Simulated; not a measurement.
A set of 12 reactions (substitution), with CCSD(T)/CBS values in kJ/mol:

| reaction | ΔE |
| --- | --- |
| `C[O][Sn][S]C` + `OC(F)[SeH]` → `COC(F)[SeH]` + `C[S][Sn][OH]` | -15.4 |
| `C#CCC[SiH3]` + NH₃ → `NC[SiH3]` + `C#CC` | 46.5 |
| `C[N](C)[In]([Cl])[Cl]` + `CN[SiH]([SiH3])Cl` → `CN(C)[SiH]([SiH3])Cl` + `C[NH][In]([Cl])[Cl]` | 1.2 |
| `C#CC(=N)Cl` + `N[AsH][SiH3]` → `C#CN[AsH][SiH3]` + `N=CCl` | 40.4 |
| `CC(Cl)CCCl` + CH₃OH → `COCCCl` + `CCCl` | 47.4 |
| `CC(C)[O][InH2]` + `O[SiH2]S[SiH3]` → `CO[SiH2]S[SiH3]` + `CC[O][InH2]` | 77.2 |
| `C=CI` + `C=C(N)O` → `C=COC(=C)N` + HI | 28.0 |
| `BC(Cl)C(=C)F` + `C[SiH2]O` → `C=C(F)O[SiH2]C` + `BCCl` | 32.7 |
| `OC[SiH]1BO1` + H₂S → `OCS` + `B1O[SiH2]1` | 33.7 |
| `CBBOC` + `NB(F)[SiH3]` → `CNB(F)[SiH3]` + `CBBO` | -14.8 |
| `CC1BO1` + `[F][Ti]([F])([SH])[Cl]` → `C[S][Ti]([F])([F])[Cl]` + `B1CO1` | 17.1 |
| `C[CH](C)[Ga]([OH])[OH]` + `C[O][In]([OH])[OH]` → `C[O][In]([OH])[O]C(C)C` + `[OH][GaH][OH]` | 47.9 |

Gas-phase electronic energies from the program, PBE0-D4/def2-TZVP geometries. CCSD(T)/CBS is the MP2 limit (def2-TZVPP, def2-QZVPP) plus CCSD(T) − MP2 in def2-TZVPP, frozen cores. This one scheme is used for every species. DFT in def2-TZVPP. def2 core potentials past Kr. For As, Ga, I, In, Se, Sn, Ti outer-core shells are correlated without core-valence functions, which leaves a few kJ/mol of doubt a bond. Scalar relativity is left out up to krypton. One conformer a species, not always the lowest. Close contacts that the SMILES don't draw, and that count in the energies: Cl···B 2.12 Å in `BC(Cl)C(=C)F`.

Question: Give the mean, mean absolute and largest difference (level minus CCSD(T)/CBS, kJ/mol) for: PBE-D4, r2SCAN-D4, PBE0-D4, ωB97M-V, B2PLYP, r2SCAN, HF/def2-TZVPP, MP2/def2-TZVPP, SCS-MP2/def2-TZVPP, CCSD/def2-TZVPP, CCSD(T)/def2-TZVPP, MP2/def2-QZVPP, SCS-MP2/def2-QZVPP, MP2/CBS(def2). (An estimate is asked.)

Answer: The calculation gave: 
```csv
level,mean,mean absolute,largest
PBE-D4,-2.7,4.4,-7.8
r2SCAN-D4,-2.7,4.3,-10.1
PBE0-D4,-3.2,4.3,-10.3
ωB97M-V,-3.7,5.0,-9.1
B2PLYP,-3.3,4.1,-9.7
r2SCAN,-2.7,4.3,-9.4
HF/def2-TZVPP,-10.0,13.1,-43.1
MP2/def2-TZVPP,1.9,2.6,6.2
SCS-MP2/def2-TZVPP,-0.9,1.6,-3.1
CCSD/def2-TZVPP,-2.4,3.8,-8.9
CCSD(T)/def2-TZVPP,-1.3,2.3,-6.5
MP2/def2-QZVPP,2.7,3.5,7.0
SCS-MP2/def2-QZVPP,-0.2,1.2,3.3
MP2/CBS(def2),3.3,4.4,9.1
```

The largest T1 diagnostic in the set is 0.025, for `[F][Ti]([F])([SH])[Cl]` (customary mark 0.02).

CCSD(T)/CBS is a level of theory with its own doubt, and the functionals carry their triple-zeta basis error, so these figures describe this set and don't rank the functionals.

Wall times of runs on species here (2 to 19 atoms): PBE-D4/def2-TZVPP single point (48 runs), 0.2 to 19 s each on 2 to 8 threads, plus one NVIDIA H100 GPU for 7 of the runs; B97M-V/def2-TZVPP single point (37 runs), 0.55 to 31 s each on 2 to 8 threads, plus one NVIDIA H100 GPU for 5 of the runs; MP2/def2-QZVPP single point (40 runs), 3.8 to 73 s each on 2 to 8 threads, plus one NVIDIA H100 GPU for 9 of the runs; PBE0-D4/def2-TZVP vibrational analysis (35 runs), 2.9 s to 9.1 min each on 2 to 8 threads, plus one NVIDIA H100 GPU for 4 of the runs. They ran on various AMD EPYC, Arm Neoverse and Intel Xeon processors (where recorded). Some hosts and some GPUs were shared with other jobs. The program was a development build.
